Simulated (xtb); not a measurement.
xtb input:

```bash
xtb mol.xyz --gfn 2 --sp --chrg 0 --uhf 1
```
mol.xyz:
```
7

O     -0.58232713     1.36116207     0.80317244
B     -0.44115710     0.16052113     0.17615184
O     -1.57986589    -0.57983358     0.05749157
P      1.24612831    -0.53805007    -0.53959391
H      0.23303149     1.86272503     0.87395719
H     -1.46530740    -1.42385016    -0.38663548
H      2.04368088     0.57864269    -0.15948433
```

Task: What final total energy does it print?

Result: -13.43713 Eh (GFN2-xTB).
